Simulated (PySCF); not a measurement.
Electron correlation in Eu(53+) (europium, charge +53)

[Ne], closed-shell 1S. Calculation: PySCF 2.14, in an even-tempered Gaussian basis (16 s from 30 bohr⁻², ratio 2.5; 11 p from 39 bohr⁻², ratio 2.5; 5 d from 160 bohr⁻², ratio 2.7; 4 f from 230 bohr⁻², ratio 2.7); scalar relativity by spin-free X2C-1e. Frozen: nothing; 10 electrons correlated; the 9 highest virtual orbitals of each spin left out.

```csv
level,correlation energy (mhartree)
CCSD,-423.44
(T),-0.06
CCSD(T),-423.50
```

Diagnostics: T1 = 2.6e-05, D1 = 0.0000, largest double amplitude 0.002.

Cost of the coupled-cluster step: 12 s of wall time on 1 thread of Neoverse-N1 (shared host), for 10 correlated electrons.

At this charge the one-electron X2C treatment keeps the bare 1/r₁₂, with no two-electron picture change or Breit term. That inflates the 1s pair energies well beyond their four-component values; and a scalar Hamiltonian misses the large spin-orbit splitting of the p shells, which matters for ns² → np² pairs.
